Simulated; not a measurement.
Reactions of C₂H₆ClNSi, SMILES `CN(C)[Si]Cl`.

Computed with an electronic-structure code on PBE0-D4/def2-TZVP structures; ΔE is electronic, products minus reactants. CBS: MP2 limit from def2 TZ/QZ plus the TZ coupled-cluster correction, frozen cores. This one scheme is used for every species. Functionals use def2-TZVPP. def2 core potentials past Kr. For Br, Ga, Mo outer-core shells are correlated without core-valence functions, which leaves a few kJ/mol of doubt a bond. Scalar relativity is left out up to krypton. Each species was taken in one conformer, which may not be the lowest.

```
                                                                                   reaction  B97M-V (kJ/mol)  RPA@PBE/def2-TZVPP (kJ/mol)  HF/CBS(def2) (kJ/mol)
                                                     `CN(C)[Si]Cl` + H₂ → `[SiH]Cl` + `CNC`              119                          115                     84
                                  `CN(C)[Si]Cl` + `CCC(Cl)Cl` → `C[Si]N(C)C` + `ClCC(Cl)Cl`              181                          169                    183
                                        `CN(C)[Si]Cl` + `CB(C)O` → `CN(C)[Si]O` + `CB(C)Cl`               51                           52                     49
                                `CN(C)[Si]Cl` + `[CH3][GaH2]` → `C[Si]Cl` + `C[N](C)[GaH2]`               62                           59                     62
                                    `CN(C)[Si]Cl` + `C=CN(C)C` → `CN(C)[Si]N(C)C` + `C=CCl`              102                           89                    105
                                                    `CN(C)[Si]Cl` + H–F → `F[Si]Cl` + `CNC`              -57                          -47                    -79
                                                 `CN(C)[Si]Cl` + CH₃SH → `CS[Si]Cl` + `CNC`               15                           28                     24
                                                  `CN(C)[Si]Cl` + HBr → `CN(C)[Si]Br` + HCl                5                            1                      3
                                            `CN(C)[Si]Cl` + `NBBr` → `Cl[Si]Br` + `CN(C)BN`              -20                          -11                    -25
`CN(C)[Si]Cl` + `[CH3][Mo](=[NH])(=[NH])[F]` → `CN(C)[Si]F` + `[CH3][Mo](=[NH])(=[NH])[Cl]`              -47                          -53                    -60
```

Problem. Give the CCSD(T)/CBS values in the same order. (Estimate.)

Solution. The program gave: 126, 176, 53, 63, 94, -42, 22, -2, -16, -56 kJ/mol.

Largest T1 diagnostic: 0.022, for `[CH3][Mo](=[NH])(=[NH])[F]`.

Wall times of runs on species here (2 to 19 atoms): PBE0-D4/def2-TZVPP single point (29 runs), 0.05 to 15 s each on 2 to 4 threads, plus one NVIDIA H100 GPU for one of the runs; B97M-V/def2-TZVPP single point (29 runs), 0.15 to 18 s each on 2 to 4 threads, plus one NVIDIA H100 GPU for one of the runs; PBE0-D4/def2-TZVP relaxation (29 runs), 0.15 to 58 s each on 2 to 4 threads, plus one NVIDIA H100 GPU for one of the runs; CCSD(T)/def2-TZVPP single point (29 runs), 0.1 s to 6.2 min each on 2 to 4 threads, plus one NVIDIA H100 GPU for 2 of the runs; PBE0-D4/def2-TZVP vibrational analysis (28 runs), 0.15 s to 3.3 min each on 2 to 4 threads. They ran on various AMD EPYC, Arm Neoverse and Intel Xeon processors (where recorded). Some hosts and some GPUs were shared, and the program was a development build.
